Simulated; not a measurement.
Species: Ni XX. Configuration: [He] 2s2 2p5 (the NIST ground configuration).

Calculated with a radial shooting solver on a logarithmic mesh with Libxc functionals: Dirac Kohn-Sham, LDA (Slater exchange, Perdew-Wang correlation), spin-unpolarised, spherical densities, finite nucleus; open shells fill j = l - 1/2 first; Fermi nuclear charge, rms radius 3.7757 fm.

Energy parts (eV):
part                      energy
total                 -35128.946
kinetic                35775.110
electron-nucleus      -75840.398
Hartree                 5968.874
exchange-correlation   -1032.531

Orbitals (lengths in bohr, moments of r in powers of bohr):
orbital  occ.  eigenvalue (eV)       <r^4>  small-component weight
1s1/2       2        -9019.486  0.00003971                1.02e-02
2s1/2       2        -1722.511    0.007476                2.03e-03
2p1/2       2        -1614.013    0.005163                2.01e-03
2p3/2       3        -1595.136    0.005406                1.98e-03

The highest occupied level is 2p3/2 at -1595.1 eV. Summed over all electrons, <r^2> = 0.4010 bohr^2, which gives a Langevin (diamagnetic) susceptibility term of -0.318 x 10^-6 cm^3/mol. For comparison, the ionisation energy in NIST's Atomic Spectra Database is 1646 eV (semi-empirical). In exact Kohn-Sham theory the highest level is minus the ionisation energy, but local and semilocal functionals leave it too shallow, through self-interaction and a potential that decays too fast; potentials with the right tail come closer. The density falls to 0.001 e/bohr^3 at r = 0.80 bohr. The electron density at the nucleus is 1.939e+04 e/bohr^3.

Beside tabulated values, note that spin-unpolarised runs miss the spin-polarisation part of the exchange energy of open shells.

Run time: the calculation behind this took 0.04 s of wall time on one thread (processor not recorded).
